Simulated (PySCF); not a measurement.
**Telling isomers of C₃H₉N₃Si₂ apart by NMR**

PySCF 2.14 calculation with shielding tensors at PBE0/pcSseg-1 (GIAO) and GFN2-xTB geometry; relativity neglected, one averaged value for each set of equivalent atoms, in vacuum, a single conformation.

Scale: $^{1}$H (σ = 31.72 ppm), $^{13}$C (σ = 186.93 ppm) vs TMS (reference shieldings calculated alike). Where no couplings were computed, multiplicities follow the n + 1 count of equivalent neighbours, and m marks all less simple cases (inequivalent or close neighbours, rings, F or P nearby). Shifts are as computed. Against solution values, carbons near 30 ppm lie about +3 ppm off and those near 130 ppm about +5 ppm. Of 1211 compounds with measured shifts, 218 miss one by over three times the rms of a fit or turn the order of signals round; such compounds aren't used in these exercises. OH and NH positions are gas-phase values without hydrogen bonding to other molecules.

(1) Tabulate the signals of `N#C[Si](N)(N)[SiH]1CC1`, `N#C[C@@H]1C[Si@@H]1[SiH](N)N`, `[SiH3]C[SiH2]c1ncn[nH]1` and their relative energies.

(2) What is the quickest way to tell N#C[Si](N)(N)[SiH]1CC1 from N#C[C@@H]1C[Si@@H]1[SiH](N)N?

(3) What is the quickest way to tell N#C[Si](N)(N)[SiH]1CC1 from [SiH3]C[SiH2]c1ncn[nH]1?

(4) What is the quickest way to tell N#C[C@@H]1C[Si@@H]1[SiH](N)N from [SiH3]C[SiH2]c1ncn[nH]1?

## Answers

(1) 
| SMILES | carbon types | δC | δH | E rel. (kcal/mol) |
| --- | --- | --- | --- | --- |
| N#C[Si](N)(N)[SiH]1CC1 | 1×C 2×CH2 | 128.8, -2.9 | 2.14 (m, 1H), 0.68 (m, 2H), 0.59 (m, 2H), 0.56 (br s, 4H) | 0.0 |
| N#C[C@@H]1C[Si@@H]1[SiH](N)N | 1×C 1×CH 1×CH2 | 132.6, 7.9, -8.7 | 5.62 (d, 1H), 2.46 (m, 1H), 1.22 (m, 1H), 1.14 (m, 1H), 1.09 (m, 1H), 1.04 (br s, 2H), 0.86 (br s, 2H) | 7.5 |
| [SiH3]C[SiH2]c1ncn[nH]1 | 1×C 1×CH 1×CH2 | 156.4, 154.0, -15.1 | 10.29 (br s, 1H), 8.12 (s, 1H), 4.88 (t, 2H), 4.04 (t, 3H), 0.35 (m, 2H) | 17.5 |

Energies are electronic energies at PBE0/pcSseg-1 on these geometries, without zero-point or thermal terms, each for the one conformer computed, which needn't be the lowest.

(2) Count the carbon signals: 2 against 3. The first has a three-membered-ring carbon (CH2) at -2.9 ppm, the second a three-membered-ring carbon (CH) at -8.7 ppm. Their most deshielded carbons lie at 128.8 and 132.6 ppm. In the proton spectra the most deshielded non-exchanging signals are 2.14 (m, 1H) and 5.62 (d, 1H).

(3) Count the carbon signals: 2 against 3. The first has a nitrile carbon (C) at 128.8 ppm, the second an aromatic CH between two ring heteroatoms at 156.4 ppm. In the proton spectra the most deshielded non-exchanging signals are 2.14 (m, 1H) and 8.12 (s, 1H).

(4) Both give the same number of carbon signals, with the same numbers of each carbon type, so the positions decide. The first has a three-membered-ring carbon (CH) at -8.7 ppm, the second an aromatic CH between two ring heteroatoms at 156.4 ppm. Their most deshielded carbons lie at 132.6 and 156.4 ppm. In the proton spectra the most deshielded non-exchanging signals are 5.62 (d, 1H) and 8.12 (s, 1H).

Cost: 3 timed runs behind this (PBE0/pcSseg-1 NMR shielding; inputs of 17 atoms) took 58 s to 1.7 min of wall time each, on one thread of Arm Neoverse N1 or Intel Xeon at 2.5 GHz. The hosts were shared with other jobs.
